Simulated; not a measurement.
Isolated molecules relaxed with PBE0-D4/def2-TZVP; ΔE leaves out vibrations. CCSD(T)/CBS adds triple-zeta CCSD(T) − MP2 to the extrapolated MP2 energy (def2 sets, frozen cores). This one scheme is used for every species. Functionals use def2-TZVPP. One conformer a species, not always the lowest. Close contacts that the SMILES don't draw, and that count in the energies: S···B 2.17 Å in `BC=S`.

`S=CB(S)Cl` + `BOC(C)C` → `CC(C)OB(S)Cl` + `BC=S`  (redistribution)

(1) Is it downhill or uphill in electronic energy at CCSD(T)/CBS, and by how much? (Estimate.)

(2) What do these levels give: r2SCAN-D4, ωB97M-V, PBE0, SCS-MP2/def2-TZVPP, HF/def2-QZVPP, MP2/def2-QZVPP? (An estimate is asked.)

Largest T1 diagnostic among the species: 0.021, so the coupled-cluster value is less sure than usual.

Answers

(1) The calculation gave: Uphill: ΔE = +4.2 kJ/mol.

(2) The calculation gave: r2SCAN-D4 -10.3, ωB97M-V -1.4, PBE0 -5.3, SCS-MP2/def2-TZVPP 10.5, HF/def2-QZVPP 18.0, MP2/def2-QZVPP 2.6 kJ/mol.

In def2-TZVPP, CCSD(T) changes the Hartree–Fock value by −12.8 kJ/mol (the triples alone add −3.5 kJ/mol) and MP2 changes it by −14.8 kJ/mol.

Wall-clock time of a run on species here: CCSD(T)/def2-QZVPP single point, 3.9 min. It ran on 2 threads of Intel Xeon 6975P-C. Shared host; development build.
